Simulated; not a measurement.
Compare A (`CC[SiH2]I`) with its isomer B (`C[SiH](C)I`).

Gas-phase electronic energies from the program, PBE0-D4/def2-TZVP geometries. CBS: MP2 limit from def2 TZ/QZ plus the TZ coupled-cluster correction, frozen cores. DFT in def2-TZVPP. B3LYP here is the variant with VWN-RPA as its local correlation; programs differ in this. def2 core potentials past Kr. For I outer-core shells are correlated without core-valence functions, which leaves a few kJ/mol of doubt a bond. One conformer a species, not always the lowest.

Question: Which isomer does CCSD(T)/CBS put lower? Give the gap. (Best estimate.)

Answer: Computed: B, by 14.3 kcal/mol.

Question: Give E(B) − E(A) in kcal/mol with r2SCAN-D4, PBE0-D4, PBE-D4, B2PLYP, MP2/def2-TZVPP, HF/def2-TZVPP, B3LYP-D4. (Best estimate.)

Answer: The calculation gave: r2SCAN-D4 -15.2, PBE0-D4 -14.4, PBE-D4 -14.3, B2PLYP -14.1, MP2/def2-TZVPP -14.7, HF/def2-TZVPP -12.9, B3LYP-D4 -14.3. None reverses the order clearly.

Largest T1 diagnostic: 0.008.

In def2-TZVPP, CCSD(T) changes the Hartree–Fock value by −1.0 kcal/mol (the triples alone add −0.1 kcal/mol) and MP2 changes it by −1.8 kcal/mol.

Wall times of runs on species here (11 atoms): PBE-D4/def2-TZVPP single point (2 runs), 2.8 to 3 s each; CCSD(T)/def2-TZVPP single point (2 runs), 3.8 to 4.4 min each. They ran on 4 threads of Arm Neoverse V1 or Arm Neoverse V2. The hosts were shared, so the times are rough. The program was a development build.
